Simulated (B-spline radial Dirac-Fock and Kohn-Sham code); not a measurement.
Kohn-Sham estimates against Dirac-Fock for the levels of Ac⁶⁶⁺

System: actinium as Ac⁶⁶⁺, 1s2 2s2 2p6 3s2 3p6 3d5.

The density-functional columns are spherical, spin-unpolarised Dirac-Kohn-Sham results without Breit or QED terms: −ε is minus the orbital energy of the initial state and ΔSCF the difference of two total energies. The reference in the last column comes from Dirac-Fock (average of configuration) total-energy differences with a finite nucleus, the Breit interaction including its frequency dependence, and self-energy and vacuum-polarisation corrections. All numbers are from a radial B-spline solver, in eV; a selection of levels is shown. For the 1s level of heavy atoms much of the gap between ΔSCF and the reference is the Breit and QED part, -655.8 eV here; for other levels the error of the functional can be larger.

```
level    LDA −ε  LDA ΔSCF  Dirac-Fock
    K  111565.0  112348.0    111695.7
   L1   24437.3   24624.6     24646.7
   L2   23773.5   24005.7     23915.1
   L3   20493.4   20686.2     20665.9
   M1    9205.2    9283.2      9314.4
   M2    8930.4    9013.8      9005.2
   M3    8102.7    8177.9      8182.6
 M4,5    7594.3    7680.5      7673.6
```

Values without a named source are computed, but for edge energies of neutral atoms, which are taken from tables.
